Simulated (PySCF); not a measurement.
fluoromethylidenecyclobutane (C5H7F), SMILES FC=C1CCC1. Atoms are numbered in the order given.

```xyz
13

F     -0.3576    -2.3487     0.0000
C      0.5733    -1.3767     0.0000
C      0.2394    -0.0921     0.0000
C     -1.0928     0.6323     0.0000
C     -0.3126     1.9828     0.0000
C      1.0385     1.2007     0.0000
H      1.5959    -1.7658     0.0000
H     -1.7158     0.4480    -0.8905
H     -1.7158     0.4480     0.8905
H     -0.4771     2.6044     0.8916
H     -0.4771     2.6044    -0.8916
H      1.6671     1.3591    -0.8916
H      1.6671     1.3591     0.8916
```

Geometry: B3LYP-D3(BJ)/def2-SVP. The geometry has at least one imaginary mode, so it is a saddle point at that level.

These are PBE0/def2-TZVP (PySCF) values and carry that method's errors.

Atomic charges (e):

```tsv
atom	meta-Löwdin	IAO
F1	-0.27	-0.28
C2	0.13	0.11
C3	-0.03	-0.04
C4	-0.22	-0.28
C5	-0.21	-0.26
C6	-0.22	-0.27
H7	0.12	0.15
H8	0.12	0.15
H9	0.12	0.15
H10	0.11	0.14
H11	0.11	0.14
H12	0.12	0.15
H13	0.12	0.15
```

Computed Mayer and Wiberg (Löwdin basis) orders of the bonds:
```tsv
bond	Mayer	Wiberg
F1–C2	1.07	1.73
C2–C3	1.78	2.01
C3–C4	1.00	1.13
C4–C5	1.08	1.16
C3–C6	0.98	1.13
C5–C6	1.08	1.16
C2–H7	0.99	0.87
C4–H8	0.93	0.86
C4–H9	0.93	0.86
C5–H10	0.95	0.88
C5–H11	0.95	0.88
C6–H12	0.93	0.86
C6–H13	0.93	0.86
```
